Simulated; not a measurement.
**Molecular dynamics of ClH$_{3}$OSn**

The input (input.yaml):

```yaml
crystal:
  periodic: [false, false, false]
  atoms:
    - { symbol: Sn, position_ang: [0.197382, 0.008109, -0.366526] }
    - { symbol: Cl, position_ang: [1.263241, 0.131661, 2.076551] }
    - { symbol: H, position_ang: [1.781627, -0.235664, 0.429718] }
    - { symbol: H, position_ang: [-0.76743, 1.429495, -0.47595] }
    - { symbol: O, position_ang: [-1.249051, -1.341067, -0.235696] }
    - { symbol: H, position_ang: [-0.914667, -2.237135, -0.113297] }
basis:
  gaussian: { orbitals: def2-SVP }
hamiltonian:
  xc: pbe0
  dispersion: d4
md:
  timestep: 0.5
  n_steps: 200
  ensemble: nve
  temperature: 300.0
  initial_velocities: maxwell_boltzmann
  seed: 6436
```

Command:

```bash
$ dft run input.yaml --threads 2 --pin off --max-ram 3072MiB --backend cpu --events-out ev --progress --plain --runs-dir out
```

It starts at the highest image of a converged band, a first-order saddle point between two minima.

Output, in part (step lines, the closing report, with atoms numbered from 0):

```
md step     0: t =     0.00 fs  T =   300.0 K  F+E_penalty+E_count = -20437.40615362 eV  E_kin = 0.155112 eV  conserved = -20437.25104162 eV  (25 SCF iters)
md step     1: t =     0.50 fs  T =   293.1 K  F+E_penalty+E_count = -20437.40244890 eV  E_kin = 0.151542 eV  conserved = -20437.25090668 eV  (27 SCF iters)
md step     2: t =     1.00 fs  T =   274.1 K  F+E_penalty+E_count = -20437.39234585 eV  E_kin = 0.141711 eV  conserved = -20437.25063503 eV  (27 SCF iters)
md step     3: t =     1.50 fs  T =   250.7 K  F+E_penalty+E_count = -20437.37997614 eV  E_kin = 0.129621 eV  conserved = -20437.25035550 eV  (27 SCF iters)
md step     4: t =     2.00 fs  T =   231.2 K  F+E_penalty+E_count = -20437.36968807 eV  E_kin = 0.119520 eV  conserved = -20437.25016831 eV  (28 SCF iters)
md step     5: t =     2.50 fs  T =   221.1 K  F+E_penalty+E_count = -20437.36442644 eV  E_kin = 0.114299 eV  conserved = -20437.25012725 eV  (28 SCF iters)
md step     6: t =     3.00 fs  T =   221.6 K  F+E_penalty+E_count = -20437.36483911 eV  E_kin = 0.114600 eV  conserved = -20437.25023945 eV  (27 SCF iters)
md step     7: t =     3.50 fs  T =   229.6 K  F+E_penalty+E_count = -20437.36916142 eV  E_kin = 0.118696 eV  conserved = -20437.25046520 eV  (29 SCF iters)
[... lines left out ...]
Total energy: -20438.12826097 eV, -751.0873601299 hartree
Atom 0 at     0.206602     0.052540    -0.388545 Å, force     0.706350    -0.467419     0.982853 eV/Å
Atom 1 at     1.161663    -0.007224     2.085001 Å, force    -0.694444     0.601663    -2.040778 eV/Å
Atom 2 at     1.452287    -0.680541    -1.331870 Å, force     0.105888     0.158697     0.261416 eV/Å
Atom 3 at    -0.636572     1.146704    -1.557801 Å, force     0.407909    -0.153513     1.210599 eV/Å
Atom 4 at    -1.053636    -1.347565     0.028532 Å, force    -0.638427    -0.056957    -1.497932 eV/Å
Atom 5 at    -1.331268    -1.754537     0.832315 Å, force     0.112725    -0.082472     1.083843 eV/Å
Dipole moment:    -0.150970     0.244846    -0.434424 e Å
```

The steps, from the saved trajectory:

```tsv
time (fs)	T (K)	potential energy less start (eV)	conserved less start (meV/atom)
0	300	0.000	0.00
3	222	0.041	0.13
6	198	0.054	0.14
9	239	0.032	0.04
12	276	0.013	0.13
15	548	-0.127	0.21
18	1173	-0.451	0.09
21	1999	-0.878	0.02
24	2734	-1.258	0.01
27	2971	-1.381	-0.03
30	2800	-1.293	-0.05
33	2520	-1.148	0.04
36	2186	-0.975	0.07
39	1842	-0.797	-0.01
42	1528	-0.635	0.03
45	1338	-0.536	0.13
48	1417	-0.578	0.02
51	1609	-0.677	-0.03
54	1711	-0.729	0.08
57	1870	-0.811	0.08
60	2229	-0.998	-0.07
63	2367	-1.068	0.04
66	2362	-1.065	0.09
69	2412	-1.092	-0.02
72	2413	-1.092	0.02
75	2204	-0.984	0.10
78	1927	-0.841	0.05
81	1764	-0.757	0.05
84	1582	-0.662	0.12
87	1428	-0.583	0.03
90	1281	-0.507	0.03
93	1161	-0.444	0.18
96	1330	-0.532	0.09
99	1651	-0.699	-0.06
```

All steps were run. The conserved energy stayed within 0.21 meV per atom of its start (net change -0.012 meV per atom), so the integration is sound. The kinetic energy rose, since the run started high on the potential surface and went downhill. A run of 0.1 ps of so small a system gives no equilibrium averages. The orbitals stay closed-shell, which can raise the energy where a bond breaks towards radicals; this wasn't checked here.

Between its relaxed ends the band would form Cl2–H3 and break Sn1–Cl2, Sn1–H3. These pairs go: Cl2–H3 1.77 → 3.49 Å, Sn1–Cl2 2.67 → 2.65 Å, Sn1–H3 1.79 → 1.73 Å. In the last frame they stand as before the step (other bonds may differ from the relaxed reactants and products). It ends as one piece, ClH3OSn. Pairs count as bonded within 1.25 times the sum of covalent radii (0.12 Å more for H–H).

Last frame:

```xyz
6
Properties=species:S:1:pos:R:3
Sn 0.207 0.052 -0.389
Cl 1.162 -0.007 2.085
H 1.452 -0.680 -1.332
H -0.637 1.147 -1.558
O -1.054 -1.348 0.029
H -1.331 -1.754 0.832
```

The run took 5.3 min on 2 threads of Arm Neoverse V1 (shared host), peak memory 0.15 GiB.
